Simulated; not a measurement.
Results of a calculation; reference values are marked as such.
Problem. The plutonium ion Pu13+ is in [Hg] 6p1. Level of theory: scalar-relativistic Kohn-Sham, BLYP, spin-polarised, spherical densities, finite nucleus; Fermi nuclear charge, rms radius of each element as measured or else 0.836 A^(1/3) + 0.57 fm (a radial shooting solver on a logarithmic mesh with Libxc functionals). Open shells are filled with parallel spins first. One electron is removed from 6s, 5d, 5p, 6p in turn, with full relaxation. Which removal costs least, and what does each cost?

Solution. 6p 207.03 eV; 6s 245.14 eV; 5d 330.40 eV; 5p 452.64 eV. The 6p electron leaves first.

Run times: 5 timed runs behind this took 0.29 to 0.39 s of wall time each (median 0.3 s), on one thread (processor not recorded).
